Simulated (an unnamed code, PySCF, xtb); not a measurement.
Gas-phase reaction 18 R1 → P1 + 24 P2, each structure at its B3LYP-D3(BJ)/def2-SVP stationary point, reached from a drawn start (curvature not checked).
P1: C12H12 (SMILES C12C3C4C1C1C4C4C5C3C2C5C14), charge 0, multiplicity 1.
R1: C2H6 (SMILES CC), charge 0, multiplicity 1.
P2: CH4 (SMILES C), charge 0, multiplicity 1.

```tsv
level	reaction energy (kJ/mol)	minus MP2/CBS(cc-pVTZ, cc-pVQZ) + ΔCCSD(T)/cc-pVDZ
GFN2-xTB	322.7	-167.3
HF/cc-pVDZ	614.9	125.0
HF/cc-pVTZ	596.9	106.9
SVWN5/def2-TZVPP	575.0	85.1
PBE-D4/def2-TZVPP	486.4	-3.6
BLYP-D3(BJ)/def2-TZVPP	487.9	-2.1
BLYP-D4/def2-TZVPP	467.0	-23.0
B3LYP-D3(BJ)/def2-TZVPP	531.4	41.4
PBE0/def2-TZVPP	539.1	49.2
PBE0-D3(BJ)/def2-TZVPP	535.6	45.7
M06-2X/def2-TZVPP	550.5	60.5
MP2/cc-pVQZ	468.8	-21.2
SCS-MP2/cc-pVTZ	492.1	2.1
MP2/CBS(cc-pVTZ, cc-pVQZ) + ΔCCSD(T)/cc-pVDZ	489.9	0.0
```

 The comparison column counts from a level with limits of its own.

P less R. No zero-point or thermal terms.

Cores are frozen in the correlated methods. CBS(a, b) extrapolates the correlation energy as X⁻³ and adds the Hartree–Fock energy of set b.

Programs: unnamed code (Gaussian orbitals); PySCF for M06-2X and the D3/D4 terms; xtb for the GFN methods. No computed number here is a measurement.

The unnamed code is a first-principles code.
